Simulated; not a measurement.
One start relaxed at several levels (unnamed code in def2-TZVP with def2 ECPs; correlated levels with the program's default frozen cores; r2SCANh unrestricted, CAM-B3LYP unrestricted, MP2 restricted, CCSD(T) restricted): [SnH3]+, multiplicity 1.

```xyz
4

Sn    -0.0095     0.0021    -0.0059
H      0.6935    -0.4631     1.4818
H     -0.4225     1.6450    -0.2643
H     -0.2614    -1.1841    -1.2115
```
Charge +1, spin multiplicity 1.

MP2 started from a stationary point reached with r2SCANh/def2-TZVP with def2 ECPs; CCSD(T) started from a stationary point reached with r2SCANh/def2-TZVP with def2 ECPs. Bonds are judged by distance (1.2 times the sum of covalent radii, 1.32 for bridging hydrogen, 1.5 where pieces are held stiffly; atoms across a flat four-ring of two O, N, S or halogen bridges, and doubly bridged s-block atoms, are not joined).

| level | first stationary point | lowering from it (kcal/mol) | final structure | point group | Sn–H bonds (Å) | lowest mode (cm⁻¹) | rough cost (core-s, shared machine) |
|---|---|---|---|---|---|---|---|
| r2SCANh | minimum | 0.0 | same bonds, trigonal planar | D3h | 1.682 | 680 | 40 |
| CAM-B3LYP | minimum | 0.0 | same bonds, trigonal planar | D3h | 1.681 | 684 | 30 |
| MP2 | minimum | 0.0 | same bonds, trigonal planar | D3h | 1.668 | 701 | 20 (from a pre-relaxed start) |
| CCSD(T) | minimum | 0.0 | same bonds, trigonal planar | D3h | 1.680 | 675 | 100 (from a pre-relaxed start) |

No other multiplicity that converged ends lower. Spin–orbit coupling is left out, which matters for heavy atoms.
r2SCANh, CAM-B3LYP: At the end point <S²> = 0.00.
CCSD(T): Frozen orbitals beyond the core potentials: 4.
